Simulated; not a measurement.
Correlation energies from several functionals, in hartree. Species: Mo+ [Kr] 4d5; Sm33+ [Ar] 3d10 4s1; Md33+ [Xe] 4f14. All-electron calculation, non-relativistic Kohn-Sham, exchange-only B88, spin-polarised, spherical densities, point nucleus. Program: a radial shooting solver on a logarithmic mesh with Libxc functionals. Every spin shell is full or empty, so the densities are truly spherical. Functionals are evaluated on that one density, not self-consistently.

| functional | Mo+ | Sm33+ | Md33+ |
|---|---|---|---|
| PW92 | -3.7953 | -3.4982 | -8.2992 |
| VWN5 | -3.8129 | -3.5110 | -8.3286 |
| PZ | -3.7881 | -3.5063 | -8.3217 |
| Wigner | -2.0726 | -1.5810 | -3.7702 |
| Chachiyo | -3.7394 | -3.4713 | -8.2389 |
| PBE | -2.0704 | -1.6519 | -4.5749 |
| PBEsol | -2.3550 | -1.8999 | -5.1461 |
| P86 | -2.3467 | -2.0582 | -5.2905 |
| PW91 | -2.2437 | -1.8625 | -4.9961 |
| AM05 | -3.5245 | -3.2514 | -7.8384 |
| OP (B88) | -1.9287 | -1.5823 | -3.9429 |
| revTPSS | -2.0959 | -1.6658 | -4.6009 |
| r2SCAN | -2.0849 | -1.6613 | -4.6228 |
| B95 | -2.4969 | -2.2912 | -6.1113 |
| Tao-Mo | -1.9888 | -1.5929 | -4.4858 |

Run times: 3 timed runs behind this needed 0.18 to 0.29 s of wall time each, on one thread (processor not recorded).
